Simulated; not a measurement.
Reactions of C2H7ClO2Si2 (`O[SiH](O)C=C[SiH2]Cl`).

Computed with an electronic-structure code on PBE0-D4/def2-TZVP structures; ΔE is electronic, products minus reactants. CBS: MP2 limit from def2 TZ/QZ plus the TZ coupled-cluster correction, frozen cores. This one scheme is used for every species. Double bonds are as drawn, so ΔE can hold a change between cis and trans. Functionals use def2-TZVPP. One conformer a species, not always the lowest.

```csv
reaction,PBE-D4 (eV),B2PLYP (eV),CCSD/CBS(def2) (eV),CCSD(T)/CBS(def2) (eV)
`O[SiH](O)/C=C\[SiH2]Cl` + `N[Si](F)(F)Cl` → `F[Si](F)(Cl)N[SiH2]Cl` + `C=C[SiH](O)O`,-0.56,-0.68,-0.69,-0.66
`O[SiH](O)/C=C\[SiH2]Cl` + `O[SiH](F)S` → `O[SiH](O)S[SiH](O)F` + `C=C[SiH2]Cl`,-0.80,-0.78,-0.78,-0.79
`O[SiH](O)/C=C\[SiH2]Cl` + `C[SiH2]N` → `C[SiH2]N[SiH2]Cl` + `C=C[SiH](O)O`,-0.67,-0.79,-0.80,-0.77
`O[SiH](O)/C=C\[SiH2]Cl` + `[SiH3][SiH2][SiH3]` → `O[SiH](O)[SiH2][SiH3]` + `[SiH3]/C=C\[SiH2]Cl`,0.29,0.30,0.31,0.31
```

Largest T1 diagnostic: 0.013, for `[SiH3][SiH2][SiH3]`.

Wall times of runs on species here: PBE0-D4/def2-TZVP vibrational analysis (7 runs), 52 s to 4.1 min each. They ran on 2 to 4 threads of various Arm Neoverse and Intel Xeon processors (where recorded), plus one NVIDIA H100 GPU for one of the runs. Some shared hosts and GPUs; development build.
